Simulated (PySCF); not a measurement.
## Fm⁺ (fermium, charge +1) across methods

[Rn] 5f12 7s1, one real determinant. Calculation: PySCF 2.14, in cc-pVTZ-X2C; the spin-free X2C one-electron Hamiltonian (Gaussian nucleus).

```json
{"method": "PBE0", "E (hartree)": "-34727.98", "mean ε 5f α (eV)": "-14.383", "mean ε 5f β (eV)": "-13.109", "mean ε 7s α (eV)": "-10.400", "Σ⟨r²⟩ (bohr²)": "66.92", "⟨S²⟩": "3.751"}
{"method": "UHF", "E (hartree)": "-34717.86617", "mean ε 5f α (eV)": "-20.085", "mean ε 5f β (eV)": "-18.270", "mean ε 7s α (eV)": "-11.573", "Σ⟨r²⟩ (bohr²)": "67.83", "⟨S²⟩": "3.753"}
{"method": "r2SCAN", "E (hartree)": "-34727.69", "mean ε 5f α (eV)": "-12.399", "mean ε 5f β (eV)": "-11.201", "mean ε 7s α (eV)": "-9.973", "Σ⟨r²⟩ (bohr²)": "67.01", "⟨S²⟩": "3.752"}
{"method": "PBE", "E (hartree)": "-34729.25", "mean ε 5f α (eV)": "-12.209", "mean ε 5f β (eV)": "-11.079", "mean ε 7s α (eV)": "-9.857", "Σ⟨r²⟩ (bohr²)": "66.99", "⟨S²⟩": "3.750"}
{"method": "LDA", "E (hartree)": "-34709.12", "mean ε 5f α (eV)": "-12.424", "mean ε 5f β (eV)": "-11.266", "mean ε 7s α (eV)": "-10.143", "Σ⟨r²⟩ (bohr²)": "66.71", "⟨S²⟩": "3.750"}
```

⟨L²⟩ = 24.02 against 30 for a pure H term, so this real determinant mixes terms. Spin-orbit coupling, absent here, splits the open shell strongly.

Cost: 5 timed runs behind this took 8.1 to 83 s of wall time each (median 22 s), on one thread of Arm Neoverse V2. The hosts were shared, so the times are rough. Work shared with other runs, such as the integrals, isn't counted.
